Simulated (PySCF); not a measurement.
C6H14AlO2, doublet, geometry from GFN2-xTB (such geometries of metal compounds can be far from the true shape) (the spin is typed, not shown lowest). Base run: DF-TPSS/3-21G (PySCF).

Input for PySCF:
```python
from pyscf import gto, scf, dft

mol = gto.Mole()
mol.atom = '''
    Al   -0.06489000    0.07302100   -0.02164304
    O    -0.74167654   -0.06797055    1.48959386
    C    -1.34465538   -0.24542795    2.74564705
    C    -0.78590050   -1.50056456    3.41016958
    C    -2.85912552   -0.33458999    2.58033630
    H    -1.09825445    0.63133145    3.36187800
    H    -1.01834050   -2.37111511    2.80068553
    H    -1.21833972   -1.62994522    4.39941019
    H     0.29471361   -1.42029144    3.50172023
    H    -3.23045922    0.56210354    2.08971305
    H    -3.10940379   -1.19546240    1.96417409
    H    -3.34096176   -0.43557428    3.54988716
    O     0.65408158    0.53404850   -1.44728820
    C     1.31114141    0.86830031   -2.64279541
    C     1.03030390   -0.19881636   -3.69715278
    C     2.80849146    1.01122591   -2.38542695
    H     0.90903608    1.83231394   -2.98664233
    H     1.41972441   -1.15698343   -3.36006985
    H     1.50101617    0.06744395   -4.64045946
    H    -0.04219118   -0.29480770   -3.84904116
    H     2.98151368    1.76371456   -1.61958686
    H     3.21151133    0.06291010   -2.03652311
    H     3.32323263    1.30570156   -3.29689835
'''
mol.basis = '3-21g'
mol.spin = 1
mol.verbose = 4
mol.build()

mf = dft.UKS(mol)
mf.xc = 'tpss'
mf = mf.density_fit(auxbasis='def2-universal-jkfit')
mf.kernel()
```

The base run was repeated with changes; each row names its change, and settings that it needs were set with it.

```
change                                                           ΔE vs base (eV)  <S^2>  SCF cycles  dipole (D)                outcome
---------------------------------------------------------------  ---------------  -----  ----------  ----------  ---------------------
base                                                                        0.00  0.759          12        0.56              converged
charge = 1; multiplicity = 3                                                   -      -           -           -  cut at the time limit
charge = 0; multiplicity = 4                                                4.96  3.754          20        0.74              converged
reference = restricted open-shell                                           0.03  0.750          12        0.59              converged
charge = 1; multiplicity = 1                                                5.86  0.000          12           -              converged
charge = 0; multiplicity = 4; reference = restricted open-shell                -      -           -           -  cut at the time limit
charge = -1; multiplicity = 1                                               0.38  0.000          12           -              converged
```

Open shells are given as the SCF converged; they aren't shown to be the lowest states, and a large step between rows can be another state.

All states are at the same geometry, so the differences are vertical. Another spin state of an ion may lie lower. Anions depend strongly on diffuse functions, and one that lies above the neutral species isn't bound at this level. A row whose <S^2> is well above S(S+1) is a mixture of spin states.
